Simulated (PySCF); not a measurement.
# Substituent effects on chemical shifts

Parent skeleton `[CH3:1][CH:2]=[CH:3][SiH3:4]`; one hydrogen on atom 3 is replaced by X. Hydrogens on one atom are averaged.

Level of theory: coordinates at the GFN2-xTB level, shielding tensors at PBE0/pcSseg-1 (GIAO), in PySCF 2.14 (single conformer, no solvent, averaged over atoms made equivalent by symmetry, fast rotation or ring inversion, non-relativistic).

Scale: 13C (σ = 186.93 ppm) and 29Si (σ = 349.16 ppm) and 1H (σ = 31.72 ppm) vs TMS (reference shieldings calculated alike).

Question: Give δ (ppm) for X = C(S)CH3, 2-pyridyl, F, NMe2.

Answer: 
```csv
X,SMILES,C1,C2,C3,Si4,H(C1),H(C2),H(Si4)
C(S)CH3,C/C=C(/[SiH3])C(C)=S,21.6,158.7,151.8,-64.0,2.19,6.65,4.33
2-pyridyl,C/C=C(\[SiH3])c1ccccn1,23.5,151.3,144.9,-99.5,2.39,7.71,4.52
F,C/C=C(/F)[SiH3],15.8,129.2,167.4,-84.7,1.78,6.34,4.28
NMe2,C/C=C(/[SiH3])N(C)C,16.6,143.6,154.5,-86.0,1.97,5.91,4.16
```

Question: Which position responds most, and to which substituents?

Answer: Si4: from -99.5 ppm with 2-pyridyl to -64.0 ppm with C(S)CH3.

Time and hardware: 4 timed runs behind this (PBE0/pcSseg-1 NMR shielding; inputs of 12 to 21 atoms) took 50 s to 3.4 min of wall time each, on one thread of Intel Xeon at 2.5 GHz. The hosts were shared with other jobs.
